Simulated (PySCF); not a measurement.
H$_{3}$FO$_{2}$Si, singlet, at a GFN2-xTB geometry.

PySCF was given this input:
```python
from pyscf import gto, scf, dft, solvent

mol = gto.Mole()
mol.atom = '''
    Si    0.327173    0.026510   -0.111651
    O    -0.328354    1.457746   -0.414853
    O    -0.538511   -1.125839   -0.846149
    F     0.258373   -0.298805    1.466884
    H     1.715485    0.121667   -0.475666
    H    -1.273434    1.587430   -0.439377
    H    -0.412907   -2.046238   -0.635772
'''
mol.basis = 'cc-pvdz'
mol.charge = 0
mol.spin = 0
mol.verbose = 3
mol.build()

mf = dft.RKS(mol)
mf.xc = 'b3lyp'
mf = mf.PCM()
mf.with_solvent.method = 'IEF-PCM'
mf.with_solvent.eps = 78.3553
mf.kernel()
```

Question: Predict the number of basis functions from B3LYP/cc-pVDZ, IEF-PCM(water) (PySCF).

Answer: 75

Question: Give the Mulliken (on the basis functions themselves) charges in atom order at the level B3LYP/cc-pVDZ, IEF-PCM(water).

Answer: Si1 0.74, O2 -0.33, O3 -0.33, F4 -0.34, H5 -0.13, H6 0.20, H7 0.19
